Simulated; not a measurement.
Reactions of CH$_{5}$NSeSi, SMILES `N[SiH2]C=[Se]`.

Gas-phase electronic energies from the program, PBE0-D4/def2-TZVP geometries. CCSD(T)/CBS is the MP2 limit (def2-TZVPP, def2-QZVPP) plus CCSD(T) − MP2 in def2-TZVPP, frozen cores. This one scheme is used for every species. Functionals use def2-TZVPP. B3LYP here is the variant with VWN-RPA as its local correlation; programs differ in this. For Se outer-core shells are correlated without core-valence functions, which leaves a few kJ/mol of doubt a bond. Scalar relativity is left out up to krypton. Each species was taken in one conformer, which may not be the lowest.

```
                                                       reaction  CCSD(T)/CBS(def2) (kJ/mol)
`N[SiH2]C=[Se]` + `N[SiH](O)F` → `N[SiH2]O[SiH](N)F` + `C=[Se]`                        -117
                           `N[SiH2]C=[Se]` → `N=C([SiH3])[SeH]`                          91
                    `N[SiH2]C=[Se]` + H₂ → `[SiH3]C=[Se]` + NH₃                          33
             `N[SiH2]C=[Se]` + H₂Se → `N[SiH2][SeH]` + `C=[Se]`                         -61
                  `N[SiH2]C=[Se]` + H–F → `N[SiH2]F` + `C=[Se]`                           ?
```

Task: Fill in the missing values. (Best estimate.)

Result: Computed: `N[SiH2]C=[Se]` + H–F → `N[SiH2]F` + `C=[Se]`: -143.4 kJ/mol.

Largest T1 diagnostic: 0.015, for `C=[Se]`.

Wall-clock times of runs on species here: MP2/def2-QZVPP single point (6 runs), 5.5 to 29 s each. They ran on 2 to 4 threads of various AMD EPYC, Arm Neoverse and Intel Xeon processors (where recorded), plus one NVIDIA H100 GPU for one of the runs. Some shared hosts and GPUs; development build.
